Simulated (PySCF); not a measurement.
Input for PySCF:
```python
from pyscf import gto, scf, dft

mol = gto.M(
    atom='''
C     1.18220412   -0.18704546    0.00761715
N    -0.13698691    0.02812507    0.44949271
C    -1.19713933    0.18377426   -0.35550450
H     1.53745989    0.64718989   -0.61480816
H     1.83221410   -0.29239572    0.87664903
H     1.25623146   -1.08844880   -0.61795110
H    -1.93125172   -0.61564286   -0.33659213
H    -1.64613406    1.17204923   -0.36642255
''',
    basis='6-31g*',
    charge=2,
    spin=2,
    verbose=4,
)

mf = dft.UKS(mol)
mf.xc = 'tpss'
mf.kernel()
```

### Question
Estimate the total energy that TPSS/6-31G* in PySCF returns for this input.

### Answer
-132.9147 Eh

### Question
Predict the <S^2> from TPSS/6-31G*.

### Answer
2.011

### Question
Give the number of basis functions at the level TPSS/6-31G*.

### Answer
52

### Question
Give the Mulliken (on the basis functions themselves) charges in atom order at the level TPSS/6-31G*.

### Answer
C1 -0.39, N2 0.10, C3 0.13, H4 0.42, H5 0.47, H6 0.42, H7 0.43, H8 0.43

### Question
Estimate the HOMO energy that TPSS/6-31G* returns for this input.

### Answer
-21.37 eV

### Question
Estimate the nuclear repulsion energy that TPSS/6-31G* returns for this input.

### Answer
71.0197 Eh

These values belong to the state on which the SCF converged, which isn't shown to be the lowest.

### Question
Roughly what does it cost on one core?

### Answer
roughly 12 core-seconds.
